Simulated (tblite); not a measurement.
Compound: C6H11ClOSi.
Cartesian coordinates in Å at the GFN2-xTB level; atoms count from 1:
```xyz
20
C6H11ClOSi angstrom
C     -2.3618   -0.6865    0.8176
C     -1.2605    0.0465    0.1275
C     -1.7033    1.2516   -0.6367
C      0.0539   -0.2861    0.1527
C      0.5749   -1.4370    0.8368
O      1.7645   -1.7055    0.8624
C      1.0945    0.5296   -0.5488
Si     2.8861   -0.0878   -0.2736
Cl     3.9057    1.3954   -1.3153
H     -3.0474   -1.0887    0.0709
H     -2.0197   -1.4993    1.4480
H     -2.9276    0.0130    1.4330
H     -1.2966    2.1553   -0.1818
H     -1.3272    1.2184   -1.6585
H     -2.7864    1.3306   -0.6592
H     -0.1261   -2.1077    1.3503
H      1.0179    1.5717   -0.2292
H      0.8851    0.5386   -1.6221
H      3.4079    0.1219    1.0707
H      3.2610   -1.2632   -1.0476
```

Level: GFN2-xTB in tblite, geometry and Hessian alike; calculated harmonic values, unscaled, isolated species. Against measured fundamentals such values can be off by several per cent, at times by over 20. Modes of hydrogen on silicon can be 10 to 20 % off. One conformer, not necessarily the lowest.

Harmonic wavenumbers (cm⁻¹): 33.4, 79.9, 103.9, 105.9, 139.9, 153.2, 165.3, 216.6, 248.8, 314.3, 355.0, 393.8, 433.6, 450.3, 458.4, 497.5, 587.9, 669.5, 758.6, 767.3, 794.4, 824.6, 852.3, 894.2, 945.6, 962.2, 987.4, 1050.3, 1116.9, 1130.3, 1227.5, 1247.4, 1292.2, 1352.8, 1394.5, 1398.0, 1450.0, 1458.9, 1463.9, 1470.9, 1480.3, 1610.5, 1676.9, 2295.3, 2305.7, 2869.5, 2938.4, 2967.1, 2992.7, 2995.6, 3012.4, 3017.6, 3055.6, 3080.0.

A = 2169, B = 598.9, C = 476.5 MHz; mass 162.027 u (most abundant isotopes); point group C1, symmetry number 1.

Task: What is the zero-point energy?

Result: ½Σν̃ = 33272 cm⁻¹ = 95.13 kcal/mol.

Task: Entropy at 298.15 K, 1 bar (ideal gas, RRHO, classical rotation)?

Result: Translation 41.18, rotation 30.63, vibration 37.19: S = 109.0 cal/(mol K).

Task: And Cp and H(298.15 K) − H(0)?

Result: Cp = 44.31 cal/(mol K), of which vibrations give 36.36 (their classical limit is 54 R = 107.3); H(298.15 K) − H(0) = 8.13 kcal/mol without the zero-point energy, 5.76 from vibrations.

Task: Which modes carry the vibrational entropy at 298.15 K?

Result: 33.4 cm⁻¹: 5.62; 79.9 cm⁻¹: 3.89; 103.9 cm⁻¹: 3.38; 105.9 cm⁻¹: 3.34; 139.9 cm⁻¹: 2.81; 153.2 cm⁻¹: 2.63 cal/(mol K); the other 48 give 15.52 together.

Task: Blend soft modes into free rotors: weight 1/[1 + (100 cm⁻¹/ν̃)⁴] for the oscillator and the rest for a rotor with moment μB/(μ + B), μ = h/(8π²ν), B = 10⁻⁴⁴ kg m². What vibrational entropy results?

Result: 34.38 cal/(mol K) in place of 37.19, which changes −T·S at 298.15 K by +0.84 kcal/mol.

Hindered rotation and anharmonicity are outside this model. Other conformers, if any are populated, would add a mixing term that is left out.

The GFN2-xTB harmonic vibrations run behind this (20 atoms in its input) took 1.3 s on one thread of Intel Xeon at 2.7 GHz, with a peak memory of 0.18 GiB. The host was shared with other jobs.
